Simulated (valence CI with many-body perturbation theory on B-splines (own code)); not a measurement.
Energy levels of Sg100+

Calculated by configuration interaction combined with many-body perturbation theory (CI+MBPT): four valence electrons over a frozen Dirac-Fock core [He], radial functions for each j: 11 s, 11 p, 9 d, 7 f, 5 g, 2 h, 1 i, with the one-electron correlation potential Σ1, the two-electron term Σ2, the three-electron term Σ3, Breit, model QED; selected CI, second order for the rest (own B-spline code, finite nucleus).

The last digits are not significant, and no measured levels were compared; by estimate large intervals hold to a few tenths of a per cent, small ones and those within an open d or f shell to about a per cent. Among the levels kept, up to 270 cm⁻¹ of a level comes from second order outside the variational space, and about a tenth of that is noise between levels of different J, which matters for small intervals.

Levels 46 to 61 of 61, with energies above the lowest level, (2s^2 2p1/2^2) J=0. "Leading %" is the weight of the configuration and term that name the level; weights of strongly mixed levels are sums over their largest components and can fall short. In the jj column 3d3/2^4 stands for four electrons in 3d with j = 3/2. Lifetimes count E1, E2, E3, M1 and M2 decay at the calculated energies, and are blank where another channel may lead or the interval is too uncertain; long ones can be off by a factor of two.

```
No.  Configuration  Term  J  E (eV)  Leading %  Lifetime      g                    Leading jj
 46      2s2 2p 4s   3P°  1   34700         67    756 as  1.260         2s^2 2p1/2 4s (100 %)
 47      2s 2p2 3s    5P  2   34715         83   1.01 fs  1.676      2s 2p1/2 2p3/2 3s (99 %)
 48      2s 2p2 3s    3D  3   34752         66    896 as  1.361     2s 2p1/2 2p3/2 3s (100 %)
 49      2s2 2p 4p    3D  1   34756         73   1.26 fs  0.598       2s^2 2p1/2 4p1/2 (98 %)
 50      2s 2p2 3s    3P  1   34768         60    467 as  1.494      2s 2p1/2 2p3/2 3s (97 %)
 51      2s2 2p 4p    3P  0   34787         66   1.28 fs              2s^2 2p1/2 4p1/2 (99 %)
 52      2s 2p2 3s    3D  2   34803         38    472 as  1.149     2s 2p1/2 2p3/2 3s (100 %)
 53      2s 2p2 3p   5P°  1   34873         39    909 as  1.809  2s 2p1/2 2p3/2 3p1/2 (100 %)
 54      2s 2p2 3p   5D°  2   34882         44    523 as  1.271  2s 2p1/2 2p3/2 3p1/2 (100 %)
 55      2s 2p2 3s    3D  1   34905         50    373 as  0.740      2s 2p1/2 2p3/2 3s (99 %)
 56      2s 2p2 3p   3D°  3   34907         32    355 as  1.139  2s 2p1/2 2p3/2 3p1/2 (100 %)
 57      2s 2p2 3s    3P  0   34909         99    369 as             2s 2p1/2 2p3/2 3s (99 %)
 58      2s 2p2 3s    1D  2   34925         41    618 as  1.148      2s 2p1/2 2p3/2 3s (99 %)
 59      2s 2p2 3s    3P  1   34929         76    671 as  1.521     2s 2p1/2 2p3/2 3s (100 %)
 60      2s 2p2 3p   3P°  2   35004         44    433 as  1.378   2s 2p1/2 2p3/2 3p1/2 (99 %)
 61      2s 2p2 3p   3F°  2   35047         43    486 as  0.884  2s 2p1/2 2p3/2 3p1/2 (100 %)
```

The run behind this took 2.6 min of wall time on one thread of Arm Neoverse V2. The host was shared with other jobs, which can slow a run.
